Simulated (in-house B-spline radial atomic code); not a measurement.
Response of Ra²⁺ as one setting changes: the share of exact exchange in a PBE hybrid. A dash marks a strongly mixed or unbound state. Computed with a B-spline radial code for spherical atoms: linear response of the closed shell [Xe] 4f14 5d10 6s2 6p6 with the functional's adiabatic kernel; scalar-relativistic (spin-free one-electron X2C), finite nucleus, no spin-orbit coupling, no double excitations, S, P, D and F terms only; shells from n = 4 respond. Only terms of natural parity with L up to 3 were computed.

Spin-orbit coupling is strong here, so these LS terms don't match observed levels.

| share of exact exchange in a PBE hybrid | lowest 1P (eV) | lowest 3P, Tamm-Dancoff (eV) | minus highest occupied level (eV) | α (bohr³) |
| --- | --- | --- | --- | --- |
| 0 | 6p → 7s 16.298 | - | 28.730 | 13.75 |
| 0.1 | ? | ? | ? | ? |
| 0.2 | ? | ? | ? | ? |
| 0.3 | 6p → 7s 16.936 | - | 30.55 | 13.52 |
| 0.4 | 6p → 7s 17.148 | - | 31.16 | 13.44 |
| 0.5 | 6p → 7s 17.359 | 6p → 6d 16.264 | 31.76 | 13.37 |
| 0.6 | 6p → 7s 17.569 | 6p → 6d 16.355 | 32.38 | 13.3 |
| 0.7 | 6p → 7s 17.778 | 6p → 6d 16.441 | 32.99 | 13.23 |
| 0.8 | 6p → 7s 17.986 | 6p → 6d 16.523 | 33.60 | 13.17 |
| 0.9 | 6p → 7s 18.193 | 6p → 6d 16.603 | 34.21 | 13.1 |
| 1 | 6p → 7s 18.399 | 6p → 6d 16.679 | 34.83 | 13.04 |

What belongs in the row for 0.1?

lowest 1P (eV): 6p → 7s 16.511; lowest 3P, Tamm-Dancoff (eV): -; minus highest occupied level (eV): 29.334; α (bohr³): 13.67.

What belongs in the row for 0.2?

lowest 1P (eV): 6p → 7s 16.724; lowest 3P, Tamm-Dancoff (eV): -; minus highest occupied level (eV): 29.940; α (bohr³): 13.59.

Timing: 7 timed runs behind this took 8 to 11 s of wall time each (median 10 s), on one thread of Arm Neoverse N1. The hosts were shared with other jobs.
